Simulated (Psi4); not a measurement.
ClO, charge +1, triplet, at a GFN2-xTB geometry (a state made from the parent by changing its charge; the spin is typed, not shown lowest); Psi4 with SVWN/6-311++G**.

Here is a job for Psi4.
```
memory 2 GB

molecule mol {
1 3
Cl   -0.000000   -0.000000   -0.463141
O     0.000000    0.000000    0.984174
}

set {
  basis 6-311++g**
  reference uks
  s_tolerance 1e-3
  s_orthogonalization canonical
}

energy('svwn')
print_variables()
```

Q: Write the output that Psi4 gives for this input, abridged.

A: 
```
   => Loading Basis Set <=

    Name: 6-311++G**
    Role: ORBITAL
    Keyword: BASIS

         ---------------------------------------------------------
                                   SCF
               by Justin Turney, Rob Parrish, Andy Simmonett
                          and Daniel G. A. Smith
                              UKS Reference
         ---------------------------------------------------------

  ==> Geometry <==

    Molecular point group: c2v
    Full point group: C_inf_v

    Geometry (in Angstrom), charge = 1, multiplicity = 3:

       Center              X                  Y                   Z               Mass
    ------------   -----------------  -----------------  -----------------  -----------------
         CL           0.000000000000     0.000000000000    -0.454238002376    34.968852682000
         O            0.000000000000     0.000000000000     0.993076997624    15.994914619570

  Running in c2v symmetry.

  Rotational constants: A = ************  B =      0.73328  C =      0.73328 [cm^-1]
  Rotational constants: A = ************  B =  21983.11781  C =  21983.11781 [MHz]
  Nuclear repulsion =   49.725250309103409

  Charge       = 1
  Multiplicity = 3
  Electrons    = 24
  Nalpha       = 13
  Nbeta        = 11

  ==> Algorithm <==

  SCF Algorithm Type is DF.
  DIIS enabled.
  MOM disabled.
  Fractional occupation disabled.
  Guess Type is SAD.
  Energy threshold   = 1.00e-06
  Density threshold  = 1.00e-06
  Integral threshold = 1.00e-12

  ==> Primary Basis <==

  Basis Set: 6-311++G**
    Blend: 6-311++G**
    Number of shells: 24
    Number of basis functions: 52
    Number of Cartesian functions: 54
    Spherical Harmonics?: true
    Max angular momentum: 2

  ==> DFT Potential <==

   => LibXC <=

    Version 7.1.2
    S. Lehtola, C. Steigemann, M. J. T. Oliveira, and M. A. L. Marques,  SoftwareX 7, 1–5 (2018) (10.1016/j.softx.2017.11.002)

   => Composite Functional: SVWN <=

    Slater exchange
    Vosko, Wilk & Nusair (VWN5_RPA)
    P. A. M. Dirac,  Math. Proc. Cambridge Philos. Soc. 26, 376 (1930) (10.1017/S0305004100016108)
    F. Bloch,  Z. Phys. 57, 545 (1929) (10.1007/BF01340281)
    S. H. Vosko, L. Wilk, and M. Nusair,  Can. J. Phys. 58, 1200 (1980) (10.1139/p80-159)

    Deriv               =              1
    GGA                 =          FALSE
    Meta                =          FALSE

    Exchange Hybrid     =          FALSE
    MP2 Hybrid          =          FALSE

   => Exchange Functionals <=

    1.0000         XC_LDA_X

   => Correlation Functionals <=

    1.0000   XC_LDA_C_VWN_RPA

   => LibXC Density Thresholds  <==

    XC_LDA_C_VWN_RPA:  1.00E-15
    XC_LDA_X:  1.00E-15

   => Molecular Quadrature <=

    Radial Scheme          =       TREUTLER
    Pruning Scheme         =           NONE
    Nuclear Scheme         =       TREUTLER

    Blocking Scheme        =         OCTREE
    BS radius alpha        =              1
    Pruning alpha          =              1
    Radial Points          =             75
    Spherical Points       =            302
    Total Points           =          44048
    Total Blocks           =            409
    Max Points             =            256
    Max Functions          =             52
    Weights Tolerance      =       1.00E-15

   => Loading Basis Set <=

    Name: (6-311++G** AUX)
    Role: JKFIT
    Keyword: DF_BASIS_SCF

  ==> Integral Setup <==

  SCF_SUBTYPE=INCORE selected. In-core MEM_DF algorithm will be used.
  Using in-core AOs.

  ==> MemDFJK: Density-Fitted J/K Matrices <==

    J tasked:                   Yes
    K tasked:                    No
    wK tasked:                   No
    Algorithm:                 Core
    Schwarz Cutoff:           1E-12
    Mask sparsity (%):       0.0740
    Fitting Condition:        1E-10

   => Auxiliary Basis Set <=

  Basis Set: (6-311++G** AUX)
    Blend: AUG-CC-PVTZ-JKFIT
    Number of shells: 72
    Number of basis functions: 250
    Number of Cartesian functions: 311
[...]

   -------------------------
    Irrep   Nso     Nmo
   -------------------------
     A1        26      26
     A2         2       2
     B1        12      12
     B2        12      12
   -------------------------
    Total      52      52
   -------------------------

  ==> Iterations <==

                           Total Energy        Delta E     RMS |[F,P]|

   @DF-UKS iter SAD:  -533.91467310980977   -5.33915e+02   0.00000e+00
   @DF-UKS iter   1:  -533.22092967678975    6.93743e-01   2.06869e-02 DIIS/ADIIS
   @DF-UKS iter   2:  -531.91561674205241    1.30531e+00   5.64262e-02 DIIS/ADIIS
   @DF-UKS iter   3:  -533.31958156247538   -1.40396e+00   1.44389e-02 DIIS/ADIIS
   @DF-UKS iter   4:  -533.40089969684573   -8.13181e-02   2.00187e-03 DIIS/ADIIS
   @DF-UKS iter   5:  -533.40265253557061   -1.75284e-03   2.91037e-04 DIIS/ADIIS
   @DF-UKS iter   6:  -533.40268562112885   -3.30856e-05   9.40072e-05 DIIS
   @DF-UKS iter   7:  -533.40268895952022   -3.33839e-06   1.25527e-05 DIIS
   @DF-UKS iter   8:  -533.40268901514355   -5.56233e-08   4.07779e-06 DIIS
   @DF-UKS iter   9:  -533.40268902210676   -6.96321e-09   2.17247e-07 DIIS
  Energy and wave function converged.

  ==> Post-Iterations <==

   Electrons on quadrature grid:
      Nalpha   =   12.9999981121 ; deviation = -1.888e-06
      Nbeta    =   10.9999994960 ; deviation = -5.040e-07
      Ntotal   =   23.9999976081 ; deviation = -2.392e-06

   @Spin Contamination Metric:   2.575156865E-03
   @S^2 Expected:                2.000000000E+00
   @S^2 Observed:                2.002575157E+00
   @S   Expected:                1.000000000E+00
   @S   Observed:                1.000000000E+00

    Orbital Energies [Eh]
    ---------------------

    Alpha Occupied:

[...]
       3B1    -0.641375

    Alpha Virtual:

[...]
    Beta Occupied:

[...]
    Beta Virtual:

[...]
    Final Occupation by Irrep:
             A1    A2    B1    B2
    DOCC [     7,    0,    2,    2 ]
    SOCC [     0,    0,    1,    1 ]
    NA   [     7,    0,    3,    3 ]
    NB   [     7,    0,    2,    2 ]

  @DF-UKS Final Energy:  -533.40268902210676

   => Energetics <=

    Nuclear Repulsion Energy =             49.7252503091034086
    One-Electron Energy =                -826.8462365855127700
    Two-Electron Energy =                 278.5580001113145272
    DFT Exchange-Correlation Energy =     -34.8397028570119289
    Empirical Dispersion Energy =           0.0000000000000000
    VV10 Nonlocal Energy =                  0.0000000000000000
    Total Energy =                       -533.4026890221067561

  UHF NO Occupations:
  HONO-2 :    2 B2 1.9996107
  HONO-1 :    3 B1 1.0000000
  HONO-0 :    3 B2 1.0000000
  LUNO+0 :    4 B1 0.0003893
  LUNO+1 :    4 B2 0.0003893
  LUNO+2 :    8 A1 0.0002603
  LUNO+3 :    9 A1 0.0001867

Computation Completed

Properties will be evaluated at   0.000000,   0.000000,   0.000000 [a0]

Properties computed using the SCF density matrix

 Multipole Moments:

 ------------------------------------------------------------------------------------
     Multipole            Electronic (a.u.)      Nuclear  (a.u.)        Total (a.u.)
 ------------------------------------------------------------------------------------

 L = 1.  Multiply by 2.5417464519 to convert [e a0] to [Debye]
 Dipole X            :          0.0000000            0.0000000            0.0000000
 Dipole Y            :          0.0000000            0.0000000            0.0000000
 Dipole Z            :         -0.9967581            0.4205962           -0.5761618
 Magnitude           :                                                    0.5761618

 ------------------------------------------------------------------------------------

  Variable Map:
  ----------------------------------------------------------------------------
[...]
  Array Variable Map:
  ----------------------------------------------------------------------------
[...]
[...]
```
